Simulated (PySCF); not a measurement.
Match the calculated data to a structure.

All candidates are C8H14O.

- 1H NMR: chemical shifts (computed TMS as zero) by class: 2.34 (1 H), 2.28 (2 H), 2.19 (3 H), 1.69 (1 H), 1.49 (2 H), 1.38 (2 H), 1.34 (2 H), 1.12 (1 H) ppm [GIAO PBE0/pcSseg-1]
- Dipole: 2.71 D [PBE0/pcSseg-1]
- 13C NMR: chemical shifts (computed TMS as zero) by class: 215.6 (1 C), 52.0 (1 C), 31.1 (2 C), 30.6 (1 C), 30.3 (1 C), 26.5 (2 C) ppm [GIAO PBE0/pcSseg-1]
- Rotational structure: rotational constants A, B, C: 2.490, 1.386, 1.146 GHz [GFN2-xTB]
- NMR, other nuclei: isotropic shieldings of nuclei other than C and H, by class: -348 (1 O) ppm [GIAO PBE0/pcSseg-1]

The electronic properties come from PySCF, for the isolated species, density fitting. Levels stand in brackets. The structure is a single GFN2-xTB conformer in the gas phase; no vibrational or solvent corrections. NMR classes are plain means over equivalent atoms (diastereotopic ones count apart unless rotation or inversion swaps them), as if these changed places fast.

Task: Which candidate is it?
A. `CC(C)(C)C1=CCOC1`
B. `CC[C@@H]1CC=C(CO)C1`
C. `CC(=O)C1CCCCC1`

Result: C. It is `CC(=O)C1CCCCC1`. Numbering: `[CH3:1][C:2](=[O:3])[CH:4]1[CH2:5][CH2:6][CH2:7][CH2:8][CH2:9]1`. Its formula, C8H14O, gives 2 degrees of unsaturation: 1 ring and 1 π bond in the structure found. 8 carbons fall into 6 classes; from least to most shielded: ketone carbonyl carbon [C2] (215.6 ppm), sp3 carbon next to a carbonyl [C4] (52.0 ppm), ring CH2 carbon [C5/C9] (31.1 ppm, 2 C, up to 3.0 ppm apart in this geometry), ring CH2 carbon [C7] (30.6 ppm), methyl carbon next to a carbonyl [C1] (30.3 ppm), ring CH2 carbon [C6/C8] (26.5 ppm, 2 C). Hydrogen classes from least to most shielded: 1 H on an sp3 carbon next to a carbonyl, C4 (2.34 ppm), 2 H on 2 ring CH2 carbons, C5/C9 (2.28 ppm), 3 H on a methyl carbon next to a carbonyl, C1 (2.19 ppm), 1 H on a ring CH2 carbon, C7 (1.69 ppm), 2 H on 2 ring CH2 carbons, C6/C8 (1.49 ppm), 2 H on 2 ring CH2 carbons, C6/C8 (1.38 ppm, a mean of values up to 0.9 ppm apart in this geometry), 2 H on 2 ring CH2 carbons, C5/C9 (1.34 ppm, a mean of values up to 0.5 ppm apart in this geometry), 1 H on a ring CH2 carbon, C7 (1.12 ppm). The other shieldings belong to: -348 ppm, ketone oxygen [O3]. The optimised geometry has point group C1 and is an asymmetric top.

The others, at the same levels:
- `CC[C@@H]1CC=C(CO)C1` fails: it has 8 carbon classes against 6; its computed 13C shifts are 154.2 (1 C), 127.5 (1 C), 68.3 (1 C), 44.9 (1 C), 44.4 (1 C), 42.7 (1 C), 34.4 (1 C), 16.2 (1 C) ppm, 1H shifts are 5.67 (1 H), 4.53 (1 H), 4.45 (1 H), 2.63 (1 H), 2.28 (1 H), 2.23 (1 H), 2.19 (1 H), 1.89 (1 H), 1.75 (1 H), 1.19 (1 H), 1.01 (3 H), 0.38 (1 H) ppm and rotational constant A is 4.000 GHz (against 2.490 GHz).
- `CC(C)(C)C1=CCOC1` fails: its computed 13C shifts are 157.9 (1 C), 124.5 (1 C), 82.6 (1 C), 80.6 (1 C), 34.1 (1 C), 31.1 (3 C) ppm, 1H shifts are 5.48 (1 H), 5.08 (2 H), 5.07 (2 H), 1.14 (9 H) ppm and rotational constant A is 2.942 GHz (against 2.490 GHz).

Each candidate is one conformer, not necessarily the lowest. Dipoles, sizes and rotational constants follow the conformer. The torsions of the flexible species, by atom-mapped SMILES:
- `[CH3:1][C:2]([CH3:3])([CH3:4])[C:5]1=[CH:6][CH2:7][O:8][CH2:9]1`: C1–C2–C5–C6 117°

The conformers of `CC(=O)C1CCCCC1` and `CC[C@@H]1CC=C(CO)C1` aren't listed.

Run times: 3 timed runs behind this (PBE0/pcSseg-1 NMR shielding; inputs of 23 atoms) took 45 s to 2.3 min of wall time each, on one thread of Intel Xeon at 2.5 GHz (where recorded). Some hosts were shared, so the times are rough.
